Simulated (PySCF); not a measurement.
Isomers of C5H9FO2S, one GFN2-xTB conformer each. Single-point energies are computed at PBE0/pcSseg-1 (PySCF, gas phase, no added dispersion term), electronic only.

```csv
SMILES,GFN2-xTB relative energy (kJ/mol)
O=S1(=O)CCC[C@H](F)C1,0.0
CC[C@@H]1[C@@H](F)CS1(=O)=O,55.0
CS[C@@H]1C[C@](F)(CO)O1,52.0
```

Conformers: `[O:1]=[S:2]1(=[O:3])[CH2:4][CH2:5][CH2:6][C@H:7]([F:8])[CH2:9]1` with O1–S2–C4–C5 -173°, S2–C4–C5–C6 63°, C4–C5–C6–C7 -65°, C5–C6–C7–F8 -173°; `[CH3:1][CH2:2][C@@H:3]1[C@@H:4]([F:5])[CH2:6][S:7]1(=[O:8])=[O:9]` with C1–C2–C3–C4 172°, C2–C3–C4–F5 114°, C3–C4–C6–S7 10°, C4–C6–S7–O8 -122°, C2–C3–S7–C6 129°; `[CH3:1][S:2][C@@H:3]1[CH2:4][C@:5]([F:6])([CH2:7][OH:8])[O:9]1` with C1–S2–C3–C4 171°, C4–C5–C7–O8 -42°, C5–C7–O8–H -54°.

Q: What does PBE0/pcSseg-1 give for the same structures?

A: 
| SMILES | PBE0/pcSseg-1 E (Eh) | PBE0/pcSseg-1 (kJ/mol) | GFN2-xTB (kJ/mol) | point group |
| --- | --- | --- | --- | --- |
| CS[C@@H]1C[C@](F)(CO)O1 | -843.71723 | 0.0 | 52.0 | C1 |
| O=S1(=O)CCC[C@H](F)C1 | -843.68948 | 72.8 | 0.0 | C1 |
| CC[C@@H]1[C@@H](F)CS1(=O)=O | -843.66122 | 147.1 | 55.0 | C1 |

GFN2-xTB puts O=S1(=O)CCC[C@H](F)C1 lowest instead; measured from each level's own lowest isomer, the values differ by up to 92.1 kJ/mol (CC[C@@H]1[C@@H](F)CS1(=O)=O: 55.0 against 147.1). As drawn, the lowest has an O–H bond, which the highest lacks; the highest has an S=O bond, which the lowest lacks.

Q: Which frontier levels, dipoles and rotational constants go with these structures?

A: 
```
                     SMILES  HOMO (eV, PBE0/pcSseg-1)  LUMO (eV)  dipole (D)       A, B, C (MHz)
    CS[C@@H]1C[C@](F)(CO)O1                     -7.01       0.56        1.82  2329, 946.9, 816.5
      O=S1(=O)CCC[C@H](F)C1                     -8.40       0.78        4.15   2292, 1160, 943.0
CC[C@@H]1[C@@H](F)CS1(=O)=O                     -8.34       0.46        3.43   1661, 1391, 938.1
```

Cost: 3 timed runs behind this (PBE0/pcSseg-1 NMR shielding; inputs of 18 atoms) needed 42 to 96 s of wall time each, on one thread of Arm Neoverse V2 or Intel Xeon at 2.5 GHz (where recorded). Some hosts were shared with other jobs, which can slow a run.
